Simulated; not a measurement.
Gas-phase electronic energies from the program, PBE0-D4/def2-TZVP geometries. CBS: MP2 limit from def2 TZ/QZ plus the TZ coupled-cluster correction, frozen cores. Functionals use def2-TZVPP. B3LYP here is the variant with VWN-RPA as its local correlation; programs differ in this. For Br outer-core shells are correlated without core-valence functions, which leaves a few kJ/mol of doubt a bond. Scalar relativity is left out up to krypton. Each species was taken in one conformer, which may not be the lowest.

Consider the ligand exchange at the Si–C bond: `O[SiH2]CBr` + `OC(O)F` → `O[SiH2]OC(O)F` + `CBr`.

(1) Is it downhill or uphill in electronic energy at CCSD(T)/CBS, and by how much? (An estimate is asked.)

(2) What do these levels give: ωB97M-V, PBE0, B3LYP, CCSD(T)/def2-TZVPP, SCS-MP2/def2-QZVPP, MP2/CBS(def2)? (An estimate is asked.)

Largest T1 diagnostic among the species: 0.012.

Answers

(1) Computed: Downhill: ΔE = -26.9 kcal/mol.

(2) Computed: ωB97M-V -27.5, PBE0 -25.6, B3LYP -28.2, CCSD(T)/def2-TZVPP -27.3, SCS-MP2/def2-QZVPP -28.0, MP2/CBS(def2) -27.0 kcal/mol.

In def2-TZVPP, CCSD(T) changes the Hartree–Fock value by +3.7 kcal/mol (the triples alone add +0.4 kcal/mol) and MP2 changes it by +3.6 kcal/mol.

Wall-clock times of runs on species here (5 to 11 atoms): PBE0-D4/def2-TZVPP single point (4 runs), 1.7 to 3.6 s each; PBE0-D4/def2-TZVP vibrational analysis (3 runs), 26 to 96 s each. They ran on 2 to 4 threads of Arm Neoverse V1 or Intel Xeon 6975P-C (where recorded). Some hosts were shared, and the program was a development build.
